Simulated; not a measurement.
Program: an electronic-structure code. Geometries: PBE0-D4/def2-TZVP. ΔE: electronic, gas phase. CCSD(T)/CBS is the MP2 limit (def2-TZVPP, def2-QZVPP) plus CCSD(T) − MP2 in def2-TZVPP, frozen cores. This one scheme is used for every species. Each species was taken in one conformer, which may not be the lowest. Close contacts that the SMILES don't draw, and that count in the energies: S···Al 2.54 Å in `[AlH2][O]CS`.

`F[SiH](F)C[O][AlH2]` + H₂S → `[AlH2][O]CS` + `F[SiH2]F`  (substitution at a C–Si bond)

`F[SiH](F)C[O][AlH2]`:

Z-matrix (Å, degrees):
```
Si
F 1 1.587
C 1 1.866 2 110.2
F 1 1.591 2 107.1 3 119.5
H 1 1.478 2 107.9 3 -123.5
O 3 1.408 1 107.7 2 -67.3
H 3 1.100 1 109.9 2 169.7
H 3 1.097 1 110.1 2 52.8
Al 6 1.694 3 133.9 1 -119.0
H 9 1.583 6 117.7 3 -0.4
H 9 1.574 6 116.0 3 179.3
```

H₂S:

Z-matrix (Å, degrees):
```
S
H 1 1.341
H 1 1.341 2 92.3
```

`[AlH2][O]CS`:

Cartesian coordinates in Å:
```
Al -0.826 -0.049 1.162
O 0.454 -1.028 0.428
C 0.635 -0.569 -0.837
S -0.166 1.133 -0.984
H -2.315 -0.545 0.933
H -0.405 0.854 2.394
H 1.685 -0.450 -1.119
H 0.115 -1.151 -1.610
H 0.822 1.804 -0.367
```

`F[SiH2]F`:

Z-matrix (Å, degrees):
```
Si
F 1 1.586
F 1 1.586 2 108.0
H 1 1.474 2 108.5 3 117.4
H 1 1.474 2 108.5 3 -117.4
```

```
              species  SCS-MP2/def2-TZVPP energy (Eh)
`F[SiH](F)C[O][AlH2]`                      -846.79538
                  H₂S                      -398.90298
        `[AlH2][O]CS`                      -755.86444
           `F[SiH2]F`                      -489.82971
```

(1) Work out ΔE.

Largest T1 diagnostic among the species: 0.013.

Results:

(1) ΔE = (-755.86444) + (-489.82971) − (-846.79538) − (-398.90298) = 0.00421 Eh = +0.11 eV. CCSD(T)/CBS gives +0.12 eV.

In def2-TZVPP, CCSD(T) changes the Hartree–Fock value by −0.12 eV (the triples alone add −0.05 eV) and MP2 changes it by −0.16 eV.

Wall times of runs on species here (3 to 11 atoms): PBE0-D4/def2-TZVPP single point (4 runs), 0.25 to 4.5 s each; PBE0-D4/def2-TZVP vibrational analysis (3 runs), 2.9 s to 3.9 min each; CCSD(T)/def2-QZVPP single point (2 runs), 8 to 11 s each; PBE0-D4/def2-TZVP relaxation (4 runs), 0.6 to 81 s each; MP2/def2-QZVPP single point (2 runs), 27 to 33 s each; CCSD(T)/def2-TZVPP single point (4 runs), 0.3 s to 5.3 min each. They ran on 2 to 4 threads of AMD EPYC 7R43 or Arm Neoverse V2 (where recorded). Some hosts were shared with other jobs. The program was a development build.
